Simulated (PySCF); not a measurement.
HO2, doublet, geometry from GFN2-xTB.

Input for PySCF:
```python
from pyscf import gto, scf, dft

mol = gto.Mole()
mol.atom = '''
    O     0.06734955    0.70545160   -0.04079075
    O     0.02832837   -0.59600105   -0.02035813
    H    -0.76542330   -0.87560443    0.48919096
'''
mol.basis = '3-21g'
mol.spin = 1
mol.verbose = 4
mol.build()

mf = dft.UKS(mol)
mf.xc = 'b3lyp'
mf.kernel()
mf.analyze()
```

Task: What does this run give for the dipole moment, total energy, number of basis functions, <S^2>, nuclear repulsion energy?

Result: 
* **dipole moment**: 2.37 D
* **total energy**: -300.113298 Ry
* **number of basis functions**: 20
* **<S^2>**: 0.751
* **nuclear repulsion energy**: 32.5822 Eh

These values belong to the state on which the SCF converged, which isn't shown to be the lowest.
